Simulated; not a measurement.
The numbers below are computed, except where a source is named.
Delta-SCF ionisation energy (eV) across the periodic table, ions of charge +4 in their NIST ground configurations, period by period with the f blocks last; some elements are not shown. Code: a radial shooting solver on a logarithmic mesh with Libxc functionals. Model: scalar-relativistic Kohn-Sham, PBEsol, spin-unpolarised, spherical densities, finite nucleus; Fermi nuclear charge, rms radius of each element as measured or else 0.836 A^(1/3) + 0.57 fm.

C 397.78  N 96.525  O 113.91  F 113.26  Ne 124.35
Mg 146.13  Al 156.97  Si 167.81  P 64.638  S 73.128  Cl 67.027  Ar 73.605
K 80.110  Ca 86.601  Sc 93.108  Ti 99.649  V 65.187  Cr 68.340  Mn 71.401  Fe 74.381  Co 77.287  Ni 80.128  Cu 82.910  Zn 85.636  Ga 88.312  Ge 90.941  As 63.241  Se 68.537  Br 58.767  Kr 63.297
Rb 67.740  Sr 72.145  Zr 80.940  Nb 50.249  Mo 53.436  Tc 56.541  Ru 59.582  Rh 62.571  Pd 65.518  Ag 68.429  Cd 71.310  In 74.166  Sn 77.001  Sb 55.315  Te 59.128  I 50.080  Xe 53.507
Cs 56.847  Ba 60.138  Lu 69.331  Hf 69.791  Ta 47.539  W 50.106  Re 52.648  Os 55.162  Ir 57.650  Pt 60.115  Au 62.560  Hg 64.987  Tl 67.401  Pb 69.803  Bi 56.527  Po 59.713  At 47.112  Rn 50.025
Fr 52.855  Ra 55.628  Lr 64.570  Rf 65.841  Db 43.787  Sg 46.038  Bh 48.257  Hs 50.444
La 63.402  Ce 66.655  Pr 58.985  Nd 69.381  Pm 70.684  Sm 62.633  Eu 73.204  Gd 74.431  Tb 75.642  Dy 76.838  Ho 78.023  Er 79.199  Tm 80.366  Yb 81.528
Ac 58.363  Th 61.075  Pa 45.520  U 47.492  Np 49.362  Pu 51.147  Am 52.857  Cm 54.501  Bk 56.085  Cf 57.614  Es 59.094  Fm 60.527  Md 61.915  No 63.262

Spin polarisation and multiplet splitting are left out, so open shells lie too high by an amount that depends on their filling. Spin-orbit splitting is averaged out at the scalar-relativistic level.

Cost: 202 timed runs behind this needed 0.03 to 4.7 s of wall time each (median 0.15 s), on one thread (processor not recorded).
